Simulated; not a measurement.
Results of a calculation; reference values are marked as such.
All-electron atom: the neon ion Ne4+ in [He] 2s1.5 2p2.5 (fractional occupations, a model configuration). Level of theory: non-relativistic Kohn-Sham, PBE, spin-polarised, spherical densities, point nucleus; open shells are filled with parallel spins first (a radial shooting solver on a logarithmic mesh with Libxc functionals).

Local quantities along the radius. ELF = 1/(1 + alpha^2) is the electron localisation function; alpha = (tau - tau_W)/tau_unif compares the Pauli kinetic energy density with that of the uniform gas (summed over spins); -r V(r) is the screened charge that the Kohn-Sham potential of spin up presents (atomic units).

r (bohr)    ELF     alpha  -r V(r)
0.005016  1.000  0.003781    9.940
0.006326  1.000  0.003917    9.915
0.007914  1.000  0.004089    9.886
0.009981  1.000  0.004325    9.847
0.01249   1.000  0.004630    9.800
0.01575   1.000  0.005061    9.739
0.0197    1.000  0.005641    9.664
0.02484   1.000  0.006501    9.567
0.03108   1.000  0.007729    9.450
0.0392    1.000  0.009696    9.302
0.04904   1.000   0.01279    9.127
0.06185   1.000   0.01837    8.910
0.07737   0.999   0.02857    8.665
0.09758   0.997   0.05070    8.375
0.1221    0.990    0.1008    8.061
0.154     0.946    0.2381    7.705
0.1926    0.732    0.6049    7.338
0.2429    0.322     1.452    6.933
0.3039    0.189     2.069    6.525
0.3832    0.324     1.444    6.197
0.4794    0.656    0.7242    5.882
0.6046    0.841    0.4343    5.540
0.7564    0.879    0.3708    5.222
0.954     0.852    0.4175    4.916
1.193     0.733    0.6040    4.656
1.505     0.417     1.181    4.511
1.883     0.093     3.128    4.423
2.375     0.006     12.97    4.248
2.971     0.000     82.85    4.105

On this mesh the ELF has minima near r = 0.30 bohr, which separate the shells, and maxima near 0.76 (0.88).

Self-consistent cycle (total energy in hartree, residual of the potential): 1: -119.943057, 4e+00; 2: -120.195796, 2e+00; 3: -120.383534, 5e-02; 4: -120.383705, 3e-02; 5: -120.383740, 7e-04; 6: -120.383740, 2e-05; 7: -120.383740, 2e-05; 8: -120.383740, 3e-07; 9: -120.383740, 1e-07; 10: -120.383740, 7e-08; 11: -120.383740, 4e-08; 12: -120.383740, 4e-10.

The run behind this took 0.11 s of wall time on one thread (processor not recorded).
